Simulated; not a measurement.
`[SiH3]CN[SiH3]` + `NC(O)(F)F` → `NC(F)(F)O[SiH3]` + `NC[SiH3]`  (ligand exchange at the Si–N bond)

Program: an electronic-structure code. Geometries: PBE0-D4/def2-TZVP. ΔE: electronic, gas phase. CBS: MP2 limit from def2 TZ/QZ plus the TZ coupled-cluster correction, frozen cores. Each species was taken in one conformer, which may not be the lowest.

```json
{"species": "`[SiH3]CN[SiH3]`", "SCS-MP2/def2-QZVPP energy (Eh)": "-676.22650"}
{"species": "`NC(O)(F)F`", "SCS-MP2/def2-QZVPP energy (Eh)": "-369.18651"}
{"species": "`NC(F)(F)O[SiH3]`", "SCS-MP2/def2-QZVPP energy (Eh)": "-659.47781"}
{"species": "`NC[SiH3]`", "SCS-MP2/def2-QZVPP energy (Eh)": "-385.95093"}
```

(1) Work out ΔE.

Largest T1 diagnostic among the species: 0.012.

Results:

(1) ΔE = (-659.47781) + (-385.95093) − (-676.22650) − (-369.18651) = -0.01573 Eh = -41.3 kJ/mol. CCSD(T)/CBS gives -39.7 kJ/mol.

In def2-TZVPP, CCSD(T) changes the Hartree–Fock value by +7.5 kJ/mol (the triples alone add +0.9 kJ/mol) and MP2 changes it by +8.1 kJ/mol.

Wall times of runs on species here: PBE0-D4/def2-TZVP vibrational analysis (3 runs), 81 s to 2.1 min each. They ran on 2 to 4 threads of various Arm Neoverse and Intel Xeon processors. Shared hosts; development build.
